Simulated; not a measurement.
A set of 12 reactions (ligand exchange), with CCSD(T)/CBS values in kJ/mol:

```csv
reaction,ΔE
`[F][GeH]([F])[F]` + HCl → `[F][GeH]([F])[Cl]` + H–F,-8.3
`O[SiH2]/N=C/F` + `[SiH3][SeH]` → `O[SiH2][Se][SiH3]` + `N=CF`,-13.2
`[OH][SbH][NH][SiH3]` + `[OH][Mg][F]` → `[F][Mg][O][SiH3]` + `[NH2][SbH][OH]`,-59.2
`B[SiH2][AsH]C` + `SBS` → `BSBS` + `C[AsH][SiH3]`,-95.9
`[BH2][GaH][O]CC` + `C=CS` → `BSC=C` + `CC[O][GaH2]`,-114.7
`O[SiH2]/N=C/F` + `CNC` → `CN(C)[SiH2]O` + `N=CF`,-4.4
`NB(F)F` + HCl → `NB(F)Cl` + H–F,54.3
`O=C=N[SiH](F)Cl` + `[NH2][GeH2][Cl]` → `F[SiH](Cl)[NH][GeH2][Cl]` + `N=C=O`,21.7
`C[SiH2]BBr` + H₂S → `C[SiH2]BS` + HBr,-12.1
`[SiH3][SiH2][SiH3]` + `N[SiH](O)F` → `O[SiH](F)N[SiH3]` + `[SiH3][SiH3]`,-44.4
`B/C=C1\O[SiH2]1` + `CCN` → `BNCC` + `C=C1O[SiH2]1`,-117.7
`F[SiH](F)C[O][AlH2]` + H₂Se → `[AlH2][SeH]` + `OC[SiH](F)F`,12.0
```

Program: an electronic-structure code. Geometries: PBE0-D4/def2-TZVP. ΔE: electronic, gas phase. CCSD(T)/CBS adds triple-zeta CCSD(T) − MP2 to the extrapolated MP2 energy (def2 sets, frozen cores). This one scheme is used for every species. Double bonds are as drawn, so ΔE can hold a change between cis and trans. Functionals use def2-TZVPP. B3LYP here is the variant with VWN-RPA as its local correlation; programs differ in this. Elements past krypton have def2 core potentials. For As, Br, Ga, Ge, Mg, Sb, Se outer-core shells are correlated without core-valence functions, which leaves a few kJ/mol of doubt a bond. Scalar relativity is left out up to krypton. One conformer a species, not always the lowest.

(1) Give the mean, mean absolute and largest difference (level minus CCSD(T)/CBS, kJ/mol) for: PBE0-D4, B3LYP-D4, ωB97M-V, PBE, r2SCAN, PBE0, B3LYP, SCS-MP2/def2-TZVPP, CCSD/def2-TZVPP, CCSD(T)/def2-TZVPP, HF/def2-QZVPP, HF/CBS(def2), MP2/CBS(def2), CCSD/CBS(def2). (Estimate.)

The largest T1 diagnostic in the set is 0.018, for `N=C=O` (customary mark 0.02).

CCSD(T)/CBS is a level of theory with its own doubt, and the functionals carry their triple-zeta basis error, so these figures describe this set and don't rank the functionals.

Results:

(1) Computed: 
```csv
level,mean,mean absolute,largest
PBE0-D4,0.2,5.0,14.5
B3LYP-D4,2.2,3.7,8.8
ωB97M-V,0.5,2.6,-4.6
PBE,1.7,5.8,20.2
r2SCAN,1.5,4.7,-9.3
PBE0,1.2,4.7,14.6
B3LYP,4.1,5.9,12.3
SCS-MP2/def2-TZVPP,1.0,4.2,-10.5
CCSD/def2-TZVPP,2.4,3.3,7.9
CCSD(T)/def2-TZVPP,1.2,2.1,5.9
HF/def2-QZVPP,6.0,12.4,22.1
HF/CBS(def2),6.1,12.5,22.2
MP2/CBS(def2),-2.1,3.4,-7.7
CCSD/CBS(def2),1.2,2.0,4.3
```

Wall times of runs on species here (2 to 14 atoms): PBE0-D4/def2-TZVPP single point (44 runs), 0.15 to 5.5 s each on 2 to 4 threads, plus one NVIDIA H100 GPU for 2 of the runs; wB97M-V/def2-TZVPP single point (44 runs), 0.55 to 19 s each on 2 to 4 threads, plus one NVIDIA H100 GPU for 2 of the runs; MP2/def2-QZVPP single point (34 runs), 6.5 to 37 s each on 2 to 4 threads, plus one NVIDIA H100 GPU for 2 of the runs; PBE0-D4/def2-TZVP vibrational analysis (35 runs), 1.2 s to 4 min each on 2 to 4 threads. They ran on various AMD EPYC, Arm Neoverse and Intel Xeon processors (where recorded). Some hosts and some GPUs were shared with other jobs. The program was a development build.
